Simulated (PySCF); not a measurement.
# A computed series [M(PH3)]2+

Computed with PySCF 2.14.0, PBE0, def2-SVP on the ligands, density fitting, scalar-relativistic core potentials, no spin-orbit coupling, vacuum. Each member is relaxed from one template within its symmetry. Distances are means of the shortest metal–ligand contacts, charges and spins Mulliken's; removal energies are rigid, with the ligand's formal charge and no counterpoise, so too large; for an anion taken off a cation in vacuum most of it is the attraction of opposite charges, and multiply charged cations can part far more cheaply with an electron moved from ligand to metal. lcecp potentials hold a fixed number of 4f electrons in the core, out of states, spins and gaps.

| metal | basis on the metal | point group | M–PH3 (Å) | charge on M (e) | removal of one PH3 (eV) | unstable modes (below −25 cm⁻¹) |
| --- | --- | --- | --- | --- | --- | --- |
| La | lcecp-0-SVP with ECP47 | C3v | 3.268 | 1.70 | 1.74 | 0 |
| Nd | lcecp-0-SVP with ECP50 | C3v | 3.199 | 1.66 | 1.88 | 0 |
| Dy | lcecp-0-SVP with ECP56 | C3v | 3.096 | 1.62 | 2.10 | 0 |
| Yb | lcecp-0-SVP with ECP60 | C3v | 3.046 | 1.58 | 2.26 | 0 |
| Hg | def2-SVP with ECP60 | C3v | 2.464 | 1.05 | 7.63 | 0 |
| Ra | CRENBL with ECP78 | C3v | 3.378 | 1.80 | 1.56 | 0 |

Problem. What does the calculation give for Eu, lcecp-0-SVP with ECP53?

Solution. point group: C3v, M–PH3 (Å): 3.137, charge on M (e): 1.65, removal of one PH3 (eV): 1.98, unstable modes (below −25 cm⁻¹): 0.
```xyz
5

Eu    0.0000    0.0000   -0.5504
P     0.0000    0.0000    2.5865
H     1.2676    0.0000    3.2226
H    -0.6338    1.0978    3.2226
H    -0.6338   -1.0978    3.2226
```

From La to Yb the M–PH3 distance shrinks by 0.22 Å, the lanthanide contraction, and the energy to remove one PH3 rises by 0.52 eV.

One start shape was tried for each, so a minimum needn't be the lowest isomer. Oxidation states forced by the potential, rare, strongly oxidising or of another configuration in reality: [La(PH3)]2+, [Nd(PH3)]2+, [Dy(PH3)]2+.

Cost: 27 of the runs behind this (PySCF; inputs of 5 atoms) needed 0.1 to 14 s of wall time each (median 4.8 s), on 2 threads of various Arm Neoverse and Intel Xeon processors. The hosts were shared, so the times are rough.
